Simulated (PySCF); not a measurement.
Isomers of C6H11N3Si, one GFN2-xTB conformer each. Single-point energies are computed at PBE0/pcSseg-1 (PySCF, gas phase, no added dispersion term), electronic only.

Question: Rank them by PBE0/pcSseg-1 energy, lowest first (kJ/mol).
A. `[CH2:1]=[CH:2][c:3]1[cH:4][n:5][n:6]([SiH:7]([CH3:8])[CH3:9])[n:10]1` with C1–C2–C3–C4 -178°, N5–N6–Si7–C8 -107°
B. `[CH2:1]=[CH:2][c:3]1[cH:4][n:5][n:6][n:7]1[SiH:8]([CH3:9])[CH3:10]` with C1–C2–C3–C4 3°, N6–N7–Si8–C9 11°
C. `[CH2:1]=[CH:2][c:3]1[n:4][cH:5][n:6][n:7]1[SiH:8]([CH3:9])[CH3:10]` with C1–C2–C3–N4 2°, N6–N7–Si8–C9 -109°
D. `[CH3:1][CH:2]([CH3:3])[c:4]1[n:5][n:6][n:7][cH:8][c:9]1[SiH3:10]` with C1–C2–C4–N5 72°
E. `C[Si](C)(C)c1ccnnn1`
F. `[CH2:1]=[CH:2][CH2:3][n:4]1[n:5][c:6]([CH3:7])[c:8]([SiH3:9])[n:10]1` with C1–C2–C3–N4 118°, C2–C3–N4–N5 83°
G. `C[Si](c1cncnn1)(C)C`

Answer: C (0.0), A (57.8), G (81.2), B (82.3), E (154.2), F (187.9), D (244.2).

As drawn, the lowest has a C=C bond outside aromatic rings, which the highest lacks. Neighbours about 10 kJ/mol apart or less (C[Si](C)(C)c1cncnn1 and C=Cc1cnnn1[SiH](C)C) can change places with a better method, another conformer or zero-point energy. GFN2-xTB itself gives, in the same order: 0.0, 67.1, 170.6, 73.3, 228.6, 82.3, 124.1. Both levels put the same isomer lowest; measured from each level's own lowest isomer, the values differ by up to 120.1 kJ/mol (CC(C)c1nnncc1[SiH3]: 124.1 against 244.2).

Question: Which frontier levels, dipoles and rotational constants go with these structures?

Answer: 
| SMILES | HOMO (eV, PBE0/pcSseg-1) | LUMO (eV) | dipole (D) | A, B, C (MHz) |
| --- | --- | --- | --- | --- |
| C=Cc1ncnn1[SiH](C)C | -6.90 | -1.14 | 3.04 | 1738, 906.6, 658.7 |
| C=Cc1cnn([SiH](C)C)n1 | -6.78 | -0.87 | 0.89 | 2478, 657.5, 562.4 |
| C[Si](C)(C)c1cncnn1 | -6.69 | -1.97 | 2.87 | 2052, 751.2, 672.5 |
| C=Cc1cnnn1[SiH](C)C | -6.80 | -1.22 | 4.21 | 1672, 921.3, 655.1 |
| C[Si](C)(C)c1ccnnn1 | -6.92 | -1.79 | 5.18 | 2058, 744.6, 666.6 |
| C=CCn1nc(C)c([SiH3])n1 | -7.22 | -0.24 | 0.62 | 2048, 658.9, 542.7 |
| CC(C)c1nnncc1[SiH3] | -6.95 | -1.95 | 4.98 | 1287, 1141, 697.1 |

Cost: 7 timed runs behind this (PBE0/pcSseg-1 NMR shielding; inputs of 21 atoms) needed 42 s to 2.4 min of wall time each (median 2 min), on one thread of Arm Neoverse V1 or Arm Neoverse V2 (where recorded). Some hosts were shared with other jobs, which can slow a run.
